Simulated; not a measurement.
Reaction (cleavage of the Al–Si bond): `[CH3][AlH][SiH2][SbH2]` + CH₃SH → `[CH3][AlH][S]C` + `[SiH3][SbH2]`

Calculated with an electronic-structure code (gas phase, PBE0-D4/def2-TZVP geometries, no zero-point term in ΔE). CCSD(T)/CBS is the MP2 limit (def2-TZVPP, def2-QZVPP) plus CCSD(T) − MP2 in def2-TZVPP, frozen cores. This one scheme is used for every species. DFT in def2-TZVPP. B3LYP here is the variant with VWN-RPA as its local correlation; programs differ in this. HSE06 is defined as in plane-wave codes. def2 core potentials past Kr. For Sb outer-core shells are correlated without core-valence functions, which leaves a few kJ/mol of doubt a bond. One conformer a species, not always the lowest.

| level | ΔE (kcal/mol) | difference from CCSD(T)/CBS |
| --- | --- | --- |
| LDA (SPW92) | -15.7 | 4.8 |
| PBE-D4 | -16.7 | 3.8 |
| revPBE-D4 | -17.2 | 3.3 |
| BLYP-D4 | -20.9 | -0.4 |
| r2SCAN-D4 | -20.0 | 0.5 |
| B97M-V | -20.3 | 0.2 |
| PBE0-D4 | -18.1 | 2.4 |
| B3LYP-D4 | -21.7 | -1.2 |
| r2SCANh-D4 | -20.2 | 0.3 |
| r2SCAN0-D4 | -20.5 | 0.0 |
| HSE06-D4 | -18.1 | 2.4 |
| BHLYP-D4 | -23.1 | -2.6 |
| CAM-B3LYP-D4 | -23.2 | -2.7 |
| ωB97X-V | -21.8 | -1.3 |
| ωB97M-V | -21.7 | -1.2 |
| B2PLYP | -22.8 | -2.3 |
| PBE-QIDH | -20.4 | 0.1 |
| PBE | -17.5 | 3.0 |
| revPBE | -18.4 | 2.1 |
| BLYP | -22.4 | -1.9 |
| r2SCAN | -20.1 | 0.4 |
| PBE0 | -18.9 | 1.6 |
| B3LYP | -23.0 | -2.5 |
| r2SCANh | -20.4 | 0.1 |
| r2SCAN0 | -20.8 | -0.3 |
| HSE06 | -18.8 | 1.7 |
| LC-ωPBE | -21.0 | -0.5 |
| RPA@PBE/def2-TZVPP | -20.3 | 0.2 |
| HF/def2-SVP | -28.9 | -8.4 |
| MP2/def2-SVP | -23.6 | -3.1 |
| CCSD/def2-SVP | -22.9 | -2.4 |
| CCSD(T)/def2-SVP | -22.1 | -1.6 |
| HF/def2-TZVPP | -28.7 | -8.2 |
| MP2/def2-TZVPP | -22.0 | -1.5 |
| SCS-MP2/def2-TZVPP | -23.0 | -2.5 |
| CCSD/def2-TZVPP | -21.8 | -1.3 |
| CCSD(T)/def2-TZVPP | -20.7 | -0.2 |
| HF/def2-QZVPP | -28.6 | -8.1 |
| SCS-MP2/def2-QZVPP | -23.1 | -2.6 |
| CCSD/CBS(def2) | -21.7 | -1.2 |
| CCSD(T)/CBS | -20.5 | 0 |

(1) What do rigid-rotor, harmonic-oscillator terms from PBE0-D4/def2-TZVP frequencies (298.15 K, 1 bar) make of the CCSD(T)/CBS value? (Estimate.)

Largest T1 diagnostic among the species: 0.014.

Results:

(1) The program gave: ΔZPE = -0.1 kcal/mol, ΔH = -20.6 kcal/mol, ΔS = 20 J/(mol·K), ΔG = -22.0 kcal/mol. Modes under 50 cm⁻¹ make the entropy rough.

Leaving LDA and LC-ωPBE aside and taking each functional with its dispersion term where it has one, the values spread over 6.4 kcal/mol, from CAM-B3LYP-D4 to PBE-D4. LDA lies +1.8 kcal/mol from PBE without D4. From BLYP to BHLYP (50 % exact exchange), in def2-TZVPP and without D4, ΔE moves by −2.3 kcal/mol. The D4 term adds +1.3 kcal/mol with B3LYP and +0.7 kcal/mol with PBE0; it sums over pairs of atoms, weighted by their polarisabilities, and B3LYP, whose exchange is more repulsive, gets the larger term.

CCSD(T)/CBS has its own doubt, a few kJ/mol and more with outer-core shells, so smaller differences from it don't rank the levels.

Wall times of runs on species here (6 to 12 atoms): BLYP-D4/def2-TZVPP single point (4 runs), 0.3 to 2.9 s each on 2 to 4 threads; BHLYP-D4/def2-TZVPP single point (4 runs), 0.4 to 4.6 s each on 2 to 4 threads; HSE06-D4/def2-TZVPP single point, 3.5 s on 2 threads; B3LYP-D4/def2-TZVPP single point (4 runs), 0.5 to 7 s each on 2 to 4 threads; CCSD(T)/def2-QZVPP single point (2 runs), 6.5 to 14 s each on 2 to 4 threads, plus one NVIDIA H100 GPU for one of the runs; PBE0-D4/def2-TZVP vibrational analysis (4 runs), 7.5 s to 4.1 min each on 2 to 4 threads. They ran on Arm Neoverse V1 or Intel Xeon 6975P-C (where recorded). Some hosts and some GPUs were shared with other jobs. The program was a development build.
